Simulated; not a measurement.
Species: neutral americium. Configuration: [Rn] 5f7 7s2. Method: scalar-relativistic Kohn-Sham, BLYP, spin-polarised, spherical densities, finite nucleus; open shells are filled with parallel spins first (spin-orbit coupling, left out, can overturn this in heavy ions); Fermi nuclear charge, rms radius 5.9048 fm; computed with a radial shooting solver on a logarithmic mesh with Libxc functionals.

Normalised radial functions P(r) = r R(r), r in bohr:

r,6p up,7s up,5f up
0.001635,0.0053,0.0294,0.0000
0.002663,0.0114,0.0366,0.0000
0.004304,0.0236,0.0410,0.0000
0.007011,0.0477,0.0373,0.0000
0.01133,0.0882,0.0178,0.0002
0.01846,0.1416,-0.0213,0.0013
0.02983,0.1653,-0.0583,0.0066
0.0486,0.0683,-0.0376,0.0300
0.07853,-0.1575,0.0568,0.1079
0.1279,-0.1776,0.0597,0.2883
0.2068,0.2294,-0.1021,0.4621
0.3368,0.1352,-0.0009,0.2494
0.5487,-0.4680,0.1584,-0.4539
0.8867,0.1340,-0.1804,-0.9184
1.445,0.8906,-0.1398,-0.7355
2.334,0.5551,0.3918,-0.3534
3.803,0.1107,0.5504,-0.1148
6.146,0.0060,0.2730,-0.0254
10.01,0.0000,0.0466,-0.0028

6p up: eigenvalue -23.491 eV, 4 radial nodes at r = 0.0570, 0.162, 0.371, 0.835 bohr, <r> = 1.74 bohr, 90 % of the charge inside 2.52 bohr. 7s up: eigenvalue -3.897 eV, 6 radial nodes at r = 0.0145, 0.0601, 0.154, 0.337, 0.713, 1.65 bohr, <r> = 4.02 bohr, 90 % of the charge inside 5.97 bohr. 5f up: eigenvalue -3.379 eV, 1 radial node at r = 0.410 bohr, <r> = 1.34 bohr, 90 % of the charge inside 2.20 bohr.

Cost: the run behind this took 0.55 s (wall time) on one thread (processor not recorded).
